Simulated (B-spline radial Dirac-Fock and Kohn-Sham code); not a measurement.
## Subshell cross sections of Rn⁶⁺, photon energy Mg Kα (1253.6 eV)

System: the Rn⁶⁺ ion, [Xe] 4f14 5d10 6s2.

The computed values come from a B-spline atomic structure program: Dirac-Hartree-Slater photoionisation with all multipoles and Dirac-Fock thresholds. The asymmetry parameter β is from the dipole term alone. Kinetic energies are from the vacuum level.

The last column is dσ/dΩ = σ/(4π) · [1 + β P₂(cos θ)] at θ = 90° from the polarisation vector of linearly polarised light.

```tsv
subshell	electrons	binding (eV)	kinetic (eV)	σ (kb)	β	dσ/dΩ (kb/sr)
4s	2	1179.2	74.44	33.8	1.62	0.515
4p1/2	2	1035.3	218.3	30.7	0.58	1.73
4p3/2	4	878.0	375.6	122	0.86	5.53
4d3/2	4	645.6	608.0	172	0.67	9.09
4d5/2	6	616.3	637.3	261	0.92	11.2
4f5/2	6	310.5	943.1	303	0.93	12.9
4f7/2	8	303.7	949.9	388	0.95	16.3
5s	2	295.2	958.4	11.2	1.75	0.110
5p1/2	2	240.9	1012.7	10.1	1.42	0.235
5p3/2	4	208.2	1045.4	30.2	1.35	0.776
5d3/2	4	127.1	1126.5	29.6	1.08	1.08
5d5/2	6	122.6	1131.0	43.6	1.26	1.29
6s	2	88.23	1165.4	2.52	1.77	0.0229
```

Branching ratios of the spin-orbit partners (statistical value in brackets): 4p 3.97 (2.00), 4d 1.52 (1.50), 4f 1.28 (1.33), 5p 2.99 (2.00), 5d 1.47 (1.50).
